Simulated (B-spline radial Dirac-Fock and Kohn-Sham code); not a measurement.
## How core holes in Tl²⁺ decay

System: thallium as Tl²⁺, [Xe] 4f14 5d10 6s1.

The computed values come from an atomic code on a B-spline grid: independent-particle rates on relativistic LDA orbitals of the hole state (multipoles up to L = 3, Coulomb Auger matrix elements, transition energies from Dirac-Fock).

Partial widths are in eV. Coster-Kronig decay leaves a hole in the same principal shell; its rates are the weakest part of the model, often 1.5 to 2.5 times too large and more for N holes. Holes without an open Auger channel, or with an unreliable SCF state, are not listed.

| hole | radiative | Auger | Coster-Kronig | total | fluorescence yield | lifetime (fs) |
| --- | --- | --- | --- | --- | --- | --- |
| K | 54.1 | 1.72 | 0 | 55.8 | 0.969 | 0.0118 |
| L1 | 1.28 | 2.04 | 10.9 | 14.2 | 0.0900 | 0.0463 |
| L2 | 2.22 | 2.95 | 0.758 | 5.92 | 0.375 | 0.111 |
| L3 | 1.94 | 3.95 | 0 | 5.90 | 0.330 | 0.112 |
| M1 | 0.0507 | 1.27 | 17.1 | 18.5 | 0.00275 | 0.0357 |
| M2 | 0.0564 | 1.37 | 12.3 | 13.7 | 0.00411 | 0.0479 |
| M3 | 0.0605 | 1.75 | 8.78 | 10.6 | 0.00571 | 0.0621 |
| M4 | 0.0748 | 2.38 | 0.136 | 2.59 | ? | ? |
| M5 | 0.0703 | 2.50 | 0 | 2.57 | 0.0274 | 0.256 |
| N1 | 0.00200 | 0.215 | 13.9 | 14.1 | 0.000142 | 0.0467 |
| N2 | 0.00309 | 0.226 | 12.6 | 12.8 | 0.000242 | 0.0515 |
| N3 | 0.00203 | 0.248 | 8.78 | 9.03 | 0.000225 | 0.0729 |
| N4 | 0.00206 | 0.355 | 7.19 | 7.55 | 0.000273 | 0.0872 |
| N5 | 0.00174 | 0.400 | 6.60 | 7.00 | 0.000249 | 0.0940 |
| N6 | 1.65e-05 | 0.187 | 0 | 0.187 | 8.80e-05 | 3.51 |
| N7 | 1.50e-05 | 0.180 | 0 | 0.180 | 8.33e-05 | 3.65 |

Task: What are the fluorescence yield and the lifetime of the M4 hole?

Result: The yield is the radiative width over the total, 0.0289, and the lifetime is ħ/Γ = 0.254 fs.
